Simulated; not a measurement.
`FC[O][GaH][F]` → `[F][GaH]`• + `[O]CF`• at 600 K and 1 bar (homolysis of the Ga–O bond).

Isolated molecules relaxed with PBE0-D4/def2-TZVP; ΔE leaves out vibrations. CBS: MP2 limit from def2 TZ/QZ plus the TZ coupled-cluster correction, frozen cores. No spin–orbit coupling; open shells (•) take unrestricted orbitals. For Ga outer-core shells are correlated without core-valence functions, which leaves a few kJ/mol of doubt a bond. Scalar relativity is left out up to krypton. One conformer a species, not always the lowest. Close contacts that the SMILES don't draw, and that count in the energies: Ga···F 2.19 Å in `FC[O][GaH][F]`.

```csv
species,CCSD(T)/CBS energy (Eh),H − E (kJ/mol),S (J/(mol·K))
`FC[O][GaH][F]`,-2238.61289,167.7,419.6
`[F][GaH]`•,-2024.31898,42.2,290.9
`[O]CF`•,-214.13101,107.4,296.8
```

H − E and S are ideal-gas, rigid-rotor, harmonic terms from PBE0-D4/def2-TZVP, for one conformer and one mirror image of each species, with the whole ground term of open shells counted as degenerate. 1 Eh = 2625.50 kJ/mol, R = 8.31446 J/(mol·K).

Problem. By hand: ΔE, ΔH, ΔS and ΔG.

Solution. ΔE = (-2024.31898) + (-214.13101) − (-2238.61289) = 0.16290 Eh = 427.7 kJ/mol. Δ(H − E) = 42.2 + 107.4 − 167.7 = -18.1, so ΔH = 409.6 kJ/mol. ΔS = 290.9 + 296.8 − 419.6 = 168.1 J/(mol·K). ΔG = 409.6 − 600 × (168.1)/1000 = 308.7 kJ/mol.

Problem. By hand: the equilibrium constant, and the temperature at which ΔG would vanish if ΔH and ΔS stayed fixed.

Solution. log₁₀ K = −ΔG/(RT ln 10) = -26.9. ΔG = 0 at ΔH/ΔS = 2437 K.

The number of gas molecules changes by +1, which sets the sign of ΔS. A doubt of 5 kJ/mol in ΔE shifts log₁₀ K by 0.4 here. Other conformers and mirror images would add mixing entropy, several J/(mol·K) or more a flexible species. These are equilibria of isolated gas molecules and say nothing of rates. Largest T1 diagnostic: 0.021 (customary marks: 0.02 for closed shells, 0.045 for open ones).

Wall times of runs on species here (3 to 8 atoms): PBE0-D4/def2-TZVP relaxation (3 runs), 6.5 to 35 s each; PBE0-D4/def2-TZVP vibrational analysis (3 runs), 14 to 66 s each. They ran on 2 to 4 threads of AMD EPYC 7R13 or Intel Xeon 6975P-C (where recorded). Some hosts were shared, and the program was a development build.
